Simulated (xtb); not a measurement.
xtb input (GFN2-xTB):

```bash
xtb mol.xyz --gfn 2 --ohess tight --chrg -1 --uhf 0
```
mol.xyz:
```
17

C      2.40348584    -0.40934997    -0.51077984
C      1.59884827    -0.34216476     0.75555677
C      0.27831203    -0.03891186     0.85679371
C     -0.71599929     0.14299813    -0.32371894
C     -1.31725264     1.54171087    -0.19096208
C     -1.77265248    -0.93411083    -0.25846044
H      1.83359563    -0.31743807    -1.41343817
H      3.25901209     0.34080430    -0.48598609
H      2.89567038    -1.45216002    -0.53981004
H      2.18832613    -0.43147095     1.66185089
H     -0.09291978    -0.00076148     1.86022830
H     -2.01759128     1.69859694    -1.01158909
H     -1.87142857     1.66881841     0.72087400
H     -0.55691985     2.31254423    -0.22893522
H     -2.52027142    -0.84558122    -1.06781603
H     -1.29796888    -1.93223281    -0.37434679
H     -2.37285225    -0.95219132     0.70900382
```

End of the output:

```
optimized geometry written to: xtbopt.xyz

           -------------------------------------------------
          | TOTAL ENERGY              -18.553462738904 Eh   |
          | TOTAL ENTHALPY            -18.398755638799 Eh   |
          | TOTAL FREE ENERGY         -18.440715825630 Eh   |
          | GRADIENT NORM               0.000177402649 Eh/α |
          | HOMO-LUMO GAP               3.749887918353 eV   |
           -------------------------------------------------

------------------------------------------------------------------------
------------------------------------------------------------------------
 total:
 SCF:
 ANC optimizer:
 analytical hessian:
```
